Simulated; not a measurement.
Species: the potassium ion K4+. Configuration: [Ne] 3s2 3p3 (the NIST ground configuration). Calculated with a radial shooting solver on a logarithmic mesh with Libxc functionals: Dirac Kohn-Sham, PBEsol, spin-unpolarised, spherical densities, point nucleus; open shells are shared between the two j in proportion to 2j + 1.

Unscreened Slater integrals over Kohn-Sham orbitals (cm^-1). Large and small components are both included. Empty in this configuration: 3d3/2.

| integral | value |
|---|---|
| F0(3p3/2,3p3/2) | 159070 |
| F2(3p3/2,3p3/2) | 81064 |
| F0(3p3/2,3p1/2) | 159410 |
| G2(3p3/2,3p1/2) | 81207 |
| F0(3p3/2,3s1/2) | 163630 |
| G1(3p3/2,3s1/2) | 109600 |
| F0(3p3/2,2p3/2) | 214570 |
| F2(3p3/2,2p3/2) | 42277 |
| G0(3p3/2,2p3/2) | 17128 |
| G2(3p3/2,2p3/2) | 17561 |
| F0(3p3/2,3d3/2) | 150570 |
| F2(3p3/2,3d3/2) | 74561 |
| G1(3p3/2,3d3/2) | 92503 |
| G3(3p3/2,3d3/2) | 57108 |
| F0(3p1/2,3p1/2) | 159760 |
| F0(3p1/2,3s1/2) | 164010 |
| G1(3p1/2,3s1/2) | 109860 |
| F0(3p1/2,2p3/2) | 215410 |
| G2(3p1/2,2p3/2) | 17554 |
| F0(3p1/2,3d3/2) | 150870 |
| G1(3p1/2,3d3/2) | 92761 |
| F0(3s1/2,3s1/2) | 168700 |
| F0(3s1/2,2p3/2) | 223040 |
| G1(3s1/2,2p3/2) | 18617 |
| F0(3s1/2,3d3/2) | 154720 |
| G2(3s1/2,3d3/2) | 71833 |
| F0(2p3/2,2p3/2) | 573740 |
| F2(2p3/2,2p3/2) | 267760 |
| F0(2p3/2,3d3/2) | 192580 |
| F2(2p3/2,3d3/2) | 34968 |
| G1(2p3/2,3d3/2) | 24204 |
| G3(2p3/2,3d3/2) | 13676 |
| F0(3d3/2,3d3/2) | 143850 |
| F2(3d3/2,3d3/2) | 70833 |

The calculation behind this took 0.07 s of wall time on one thread (processor not recorded).
